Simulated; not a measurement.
A set of 12 reactions (redistribution), with CCSD(T)/CBS values in kJ/mol:

```json
{"reaction": "`[F][Sn][N]([SiH3])[SiH3]` + `[NH2][Mg][Cl]` → `[NH2][Sn][F]` + `[SiH3][N]([SiH3])[Mg][Cl]`", "ΔE": "-15.6"}
{"reaction": "`NC#C[CH2][InH2]` + `OB(F)[SiH3]` → `O[B](F)[InH2]` + `NC#CC[SiH3]`", "ΔE": "-1.5"}
{"reaction": "`O[BH][SnH2][OH]` + `O[SiH](F)F` → `[OH][SnH2][F]` + `OB[SiH](O)F`", "ΔE": "116.9"}
{"reaction": "`O[BH][SnH2][OH]` + `CO[SiH2]SC` → `C[O][SnH2][OH]` + `CS[SiH2]BO`", "ΔE": "92.8"}
{"reaction": "`[F][Sn][N]([SiH3])[SiH3]` + `[SiH]Br` → `[F][Sn][Br]` + `[SiH]N([SiH3])[SiH3]`", "ΔE": "-62.0"}
{"reaction": "`N=C(F)[SiH](N)Cl` + `N[SiH](O)[SiH3]` → `N[Si@H](Cl)[Si@@H](N)O` + `N=C(F)[SiH3]`", "ΔE": "9.2"}
{"reaction": "`[SiH3][CH](Cl)[InH2]` + `OB1CN1` → `[InH2][B]1CN1` + `OC([SiH3])Cl`", "ΔE": "167.7"}
{"reaction": "`[F][Ti]([O][SiH3])([O][SiH3])[O][SiH3]` + `[NH2][Al]([O][SiH3])[O][SiH3]` → `[SiH3][O][Ti]([O][SiH3])([O][SiH3])[O][SiH3]` + `[NH2][Al]([F])[O][SiH3]`", "ΔE": "-12.2"}
{"reaction": "`F[SiH](F)[SiH](F)F` + `FC[SiH2]F` → `F[SiH2][SiH](F)F` + `FC[SiH](F)F`", "ΔE": "-10.8"}
{"reaction": "`B[Se][GeH3]` + `C[SiH](C)C#N` → `C[SiH]([GeH3])C#N` + `B[Se]C`", "ΔE": "84.9"}
{"reaction": "`CN[SiH](F)S` + `F[B]([AlH2])[SiH3]` → `F[SiH]([AlH2])S` + `CNB(F)[SiH3]`", "ΔE": "-113.7"}
{"reaction": "`C#[C][Zr]([F])([F])[Cl]` + `O[SiH2]O[SiH](F)F` → `C#[C][Zr]([OH])([F])[Cl]` + `F[SiH2]O[SiH](F)F`", "ΔE": "-5.9"}
```

Gas-phase electronic energies from the program, PBE0-D4/def2-TZVP geometries. CCSD(T)/CBS adds triple-zeta CCSD(T) − MP2 to the extrapolated MP2 energy (def2 sets, frozen cores). This one scheme is used for every species. DFT in def2-TZVPP. B3LYP here is the variant with VWN-RPA as its local correlation; programs differ in this. def2 core potentials past Kr. For Br, Ge, In, Mg, Se, Sn, Ti, Zr outer-core shells are correlated without core-valence functions, which leaves a few kJ/mol of doubt a bond. Scalar relativity is left out up to krypton. Each species was taken in one conformer, which may not be the lowest. Close contacts that the SMILES don't draw, and that count in the energies: In···Cl 2.92 Å in `[SiH3][CH](Cl)[InH2]`; S···Al 2.53 Å in `F[SiH]([AlH2])S`.

(1) Give the mean, mean absolute and largest difference (level minus CCSD(T)/CBS, kJ/mol) for: PBE0-D4, B3LYP-D4, ωB97X-V, B2PLYP, PBE, r2SCAN, B3LYP, HF/def2-TZVPP, MP2/def2-TZVPP, CCSD/def2-TZVPP, SCS-MP2/def2-QZVPP, HF/CBS(def2), MP2/CBS(def2), CCSD/CBS(def2). (Estimate.)

The largest T1 diagnostic in the set is 0.021, for `[F][Ti]([O][SiH3])([O][SiH3])[O][SiH3]` (customary mark 0.02).

CCSD(T)/CBS is a level of theory with its own doubt, and the functionals carry their triple-zeta basis error, so these figures describe this set and don't rank the functionals.

## Answers

(1) The calculation gave: 
```csv
level,mean,mean absolute,largest
PBE0-D4,-2.8,5.8,-15.4
B3LYP-D4,-1.7,4.9,-8.8
ωB97X-V,-1.6,5.2,13.7
B2PLYP,-0.8,3.7,-8.3
PBE,-5.1,9.7,-22.0
r2SCAN,-0.9,5.6,-15.4
B3LYP,-2.6,6.1,-12.1
HF/def2-TZVPP,0.6,10.6,28.4
MP2/def2-TZVPP,2.1,3.3,9.8
CCSD/def2-TZVPP,0.3,3.5,-10.6
SCS-MP2/def2-QZVPP,0.8,2.3,-6.3
HF/CBS(def2),0.4,10.5,30.2
MP2/CBS(def2),2.1,3.2,8.6
CCSD/CBS(def2),0.3,2.1,5.9
```

Wall times of runs on species here (3 to 21 atoms): PBE0-D4/def2-TZVPP single point (46 runs), 0.9 to 14 s each on 2 to 4 threads, plus one NVIDIA H100 GPU for 4 of the runs; B3LYP-D4/def2-TZVPP single point (46 runs), 1.1 to 17 s each on 2 to 4 threads, plus one NVIDIA H100 GPU for 4 of the runs; MP2/def2-QZVPP single point (43 runs), 3.8 to 50 s each on 2 to 4 threads, plus one NVIDIA H100 GPU for 5 of the runs; CCSD(T)/def2-QZVPP single point (3 runs), 18 to 24 s each on 2 threads, plus one NVIDIA H100 GPU for 2 of the runs; CCSD(T)/def2-TZVPP single point (46 runs), 2.8 s to 15 min each on 2 to 4 threads, plus one NVIDIA H100 GPU for 8 of the runs; PBE0-D4/def2-TZVP vibrational analysis (38 runs), 13 s to 6.1 min each on 2 to 4 threads, plus one NVIDIA H100 GPU for 2 of the runs. They ran on various AMD EPYC, Arm Neoverse and Intel Xeon processors (where recorded). Some hosts and some GPUs were shared with other jobs. The program was a development build.
